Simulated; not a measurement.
Values are calculated unless marked as measured or tabulated.
Species: Sg2+. Configuration: [Rn] 5f14 6d3 7s1. Code: a radial shooting solver on a logarithmic mesh with Libxc functionals. Model: scalar-relativistic Kohn-Sham, r2SCAN, spin-polarised, spherical densities, finite nucleus; open shells are filled with parallel spins first (spin-orbit coupling, left out, can overturn this in heavy ions); meta-GGA in the generalised Kohn-Sham scheme; Fermi nuclear charge, rms radius 5.97 fm (estimated from 0.836 A^(1/3) + 0.57 fm).

Normalised radial functions P(r) = r R(r), r in bohr:

```
   r/bohr * 6p down, o 5f down, + 6d up (the largest magnitude, 1.19, reaches the edge; | marks zero, & curves that meet)
  0.00103                             &
 0.001408                             &
 0.001923                             &
 0.002627                             &
 0.003589                             &*
 0.004904                             &*
 0.006699                             & *
 0.009152                             & *
   0.0125                             &  *
  0.01708                             o+  *
  0.02334                             o+   *
  0.03188                             o + *
  0.04355                             |& +
   0.0595                          *  |  o+
  0.08129                       *     |   +o
    0.111                        *    | +       o
   0.1517                           + | *           o
   0.2073                        +    |        *    o
   0.2831                          +  |   *  o
   0.3837                     *o      |   +
   0.5243       o         *           |       +
   0.7162  o                          |  *+
   0.9785       o              +      |                   *
    1.337             +  o            |                      *
    1.826           +           o     |             *
    2.495                +          o |    *
    3.408                      +      o*
    4.656                           + &
    6.361                             &
     8.69                             &
```

6p down: eigenvalue -58.234 eV, 4 radial nodes at r = 0.0490, 0.139, 0.313, 0.683 bohr, <r> = 1.35 bohr, 90 % of the charge inside 1.93 bohr. 5f down: eigenvalue -48.087 eV, 1 radial node at r = 0.332 bohr, <r> = 0.855 bohr, 90 % of the charge inside 1.32 bohr. 6d up: eigenvalue -21.428 eV, 3 radial nodes at r = 0.128, 0.329, 0.801 bohr, <r> = 2.04 bohr, 90 % of the charge inside 3.07 bohr.

Cost: the calculation behind this took 0.34 s of wall time on one thread (processor not recorded).
